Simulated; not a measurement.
LaCp2(fmdMe) (C13H17LaN2) was relaxed with r2SCAN-D4 (def2-SVP) in these states: charge +1 doublet, neutral singlet. The geometries follow in no particular order.

In the def2 sets La takes a core potential; there is no spin–orbit coupling.

A:

Cartesian coordinates in Å:
```
La 0.3494 0.7104 -0.2120
C -1.5446 0.2839 -2.2545
C -0.5592 1.1048 -2.8544
C -0.6224 2.3889 -2.2356
C -1.6495 2.3565 -1.2568
C -2.2103 1.0518 -1.2529
H -1.7864 -0.7406 -2.5459
H 0.0856 0.8266 -3.6915
H -0.0310 3.2651 -2.5141
H -1.9750 3.1964 -0.6400
H -3.0585 0.7237 -0.6476
C 1.4358 0.6160 2.4106
C 0.0548 0.3318 2.5643
C -0.6806 1.5113 2.2409
C 0.2511 2.5268 1.8953
C 1.5580 1.9751 2.0058
H 2.2618 -0.0631 2.6346
H -0.3685 -0.6046 2.9343
H -1.7638 1.6340 2.3119
H 0.0100 3.5640 1.6510
H 2.4961 2.5167 1.8547
N -0.4671 -1.7247 0.1271
C -1.6425 -2.4652 0.4815
C 0.6513 -2.3778 -0.1889
N 1.6937 -1.6391 -0.5339
C 2.9254 -2.2844 -0.8863
H -2.0280 -2.1048 1.4506
H -1.4764 -3.5542 0.5304
H -2.4398 -2.2526 -0.2539
H 0.7017 -3.4859 -0.1598
H 3.2170 -1.9864 -1.9093
H 2.8799 -3.3847 -0.8273
H 3.7322 -1.9158 -0.2283
```

B:

Cartesian coordinates in Å:
```
La 0.0380 -0.4063 0.2105
C -2.8040 -0.5550 0.4215
C -2.3478 -0.5116 1.7648
C -1.6756 -1.7337 2.0418
C -1.7214 -2.5346 0.8689
C -2.4178 -1.8050 -0.1322
H -3.3644 0.2289 -0.0917
H -2.5099 0.3074 2.4694
H -1.2385 -2.0257 2.9995
H -1.3202 -3.5454 0.7681
H -2.6466 -2.1564 -1.1413
C 2.8808 -0.1861 0.1053
C 2.5677 -1.2111 -0.8247
C 2.0940 -2.3372 -0.0966
C 2.1207 -2.0085 1.2855
C 2.6044 -0.6782 1.4096
H 3.2775 0.8016 -0.1378
H 2.6937 -1.1520 -1.9081
H 1.8036 -3.3020 -0.5194
H 1.8463 -2.6735 2.1072
H 2.7705 -0.1400 2.3461
N -0.2759 1.0544 -1.8182
C -0.4610 1.1621 -3.2419
C -0.2079 2.1611 -1.0907
N -0.0321 2.1127 0.2228
C 0.0284 3.3435 0.9675
H 0.3837 0.7134 -3.7965
H -0.5502 2.2161 -3.5718
H -1.3744 0.6344 -3.5721
H -0.3001 3.1548 -1.5949
H -0.7837 3.4063 1.7152
H -0.0574 4.2320 0.3111
H 0.9798 3.4337 1.5228
```

Judge from the bond lengths which geometry belongs to which state (an estimate).

A is the charge +1 doublet (La1–C24 3.103 Å, La1–N25 2.726 Å, La1–N22 2.591 Å); B is the neutral singlet (La1–C24 2.889 Å, La1–N25 2.520 Å, La1–N22 2.520 Å).

Cost: of two timed runs behind this (r2SCAN-D4/def2-SVP relaxation; inputs of 33 atoms), the shorter took 33 s of wall time and the longer 3.3 min, on one NVIDIA H100 GPU, with 2 threads of AMD EPYC 7R13. Launch command: `dft run in.yaml --threads 2 --pin off --events-out ev --progress --plain --max-ram 22528MiB --backend cuda --devices 0, --max-vram 18GiB`. The hosts and some GPUs were shared, so the times are rough. The program was a development build.
